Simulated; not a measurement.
Compare A (`C/[C]([AlH2])=C\[SiH3]`) with its isomer B (`C[Si]1([AlH2])CC1`).

Program: an electronic-structure code. Geometries: PBE0-D4/def2-TZVP. ΔE: electronic, gas phase. CCSD(T)/CBS is the MP2 limit (def2-TZVPP, def2-QZVPP) plus CCSD(T) − MP2 in def2-TZVPP, frozen cores. Functionals use def2-TZVPP. B3LYP here is the variant with VWN-RPA as its local correlation; programs differ in this.

A:

```xyz
14

C     1.3041    0.4232    0.7565
C     0.4705    0.0734   -0.4394
Al    1.1611    0.0587   -2.2666
C    -0.8308   -0.2557   -0.3328
Si   -1.8268   -0.3415    1.2533
H     1.7229    1.4301    0.6614
H     0.7480    0.3820    1.6988
H     2.1612   -0.2518    0.8469
H     2.6714    0.4311   -2.5978
H     0.1377   -0.3436   -3.4113
H    -1.3737   -0.5000   -1.2482
H    -1.8500    0.9698    1.9580
H    -1.2705   -1.3510    2.1961
H    -3.2251   -0.7246    0.9251
```

B:

```xyz
14

C     1.711   -0.454    0.969
Si    0.197   -0.158   -0.100
Al   -0.155   -1.063   -2.299
C    -1.374    0.242    0.862
C    -0.708    1.457    0.256
H     1.840   -1.516    1.189
H     2.620   -0.099    0.478
H     1.605    0.080    1.917
H    -1.517   -0.680   -3.028
H     0.888   -2.006   -3.042
H    -1.317    0.139    1.942
H    -2.338   -0.048    0.459
H    -0.219    2.142    0.942
H    -1.235    1.963   -0.545
```

Q: Which isomer does CCSD(T)/CBS put lower? Give the gap. (An estimate is asked.)

A: The calculation gave: B, by 18.1 kJ/mol.

Q: Give E(B) − E(A) in kJ/mol with B2PLYP, B3LYP-D4, PBE-D4, HF/def2-TZVPP, B3LYP, PBE0-D4, CCSD/def2-TZVPP. (Estimate.)

A: The calculation gave: B2PLYP -13.5, B3LYP-D4 -9.2, PBE-D4 -43.7, HF/def2-TZVPP 21.3, B3LYP -12.3, PBE0-D4 -42.8, CCSD/def2-TZVPP -13.9. The order is the other way round with HF/def2-TZVPP.

Largest T1 diagnostic: 0.012.

The D4 term adds +3.1 kJ/mol with B3LYP and +1.6 kJ/mol with PBE0; it sums over pairs of atoms, weighted by their polarisabilities, and B3LYP, whose exchange is more repulsive, gets the larger term. In def2-TZVPP, CCSD(T) changes the Hartree–Fock value by −38.2 kJ/mol (the triples alone add −2.9 kJ/mol) and MP2 changes it by −44.7 kJ/mol.

Wall-clock times of runs on species here (14 atoms): PBE-D4/def2-TZVPP single point (2 runs), 3 to 3.8 s each; PBE0-D4/def2-TZVPP single point (2 runs), 3.6 to 4.6 s each; B3LYP-D4/def2-TZVPP single point (2 runs), 6 to 7.5 s each; PBE0-D4/def2-TZVP relaxation (2 runs), 48 s to 2.2 min each; PBE0-D4/def2-TZVP vibrational analysis, 2.4 min; CCSD(T)/def2-TZVPP single point (2 runs), 12 to 16 min each. They ran on 4 threads of Arm Neoverse V1 or Arm Neoverse V2 (where recorded). Some hosts were shared, and the program was a development build.
